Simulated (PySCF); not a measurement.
How methods differ on the ionisation energy of Rn⁺

Rn⁺ [Xe] 4f14 5d10 6s2 6p5 (2P) → Rn²⁺ [Xe] 4f14 5d10 6s2 6p4 (3P), as a difference of total energies. All numbers are calculated (PySCF 2.14, scalar relativity through the core potential, in aug-cc-pVQZ-PP with one added diffuse shell each of s, p, d, f, g type with ECP60MDF (8s8p6d4f3g, 117 functions)). Correlated levels: valence: 5s2 5p6 5d10 frozen. The calculations carry no spin-orbit coupling.

| method | ionisation energy (eV) |
| --- | --- |
| UHF | 18.833 |
| LDA | 20.162 |
| PBE | 19.818 |
| PBE0 | 19.857 |
| r2SCAN | 19.814 |
| wB97X-V | 19.941 |
| revPBE | 19.723 |
| M06 | 19.610 |
| MP2 (valence) | 19.644 |
| SCS-MP2 (valence) | 19.668 |

Question: How much does correlation contribute at MP2 (valence)?

Answer: 19.644 − (18.833) = 0.811 eV, measured against UHF.

Spin-orbit coupling is strong in these open shells (close to jj coupling). The scalar numbers leave it out and a first-order estimate fails, so it can dominate the gap to the real levels.

Errors of the correlated levels include the incompleteness of this basis and the frozen core.

For comparison: 18.99 ± 0.06 eV (theoretical estimate listed by NIST; NIST Atomic Spectra Database, ionization energies).
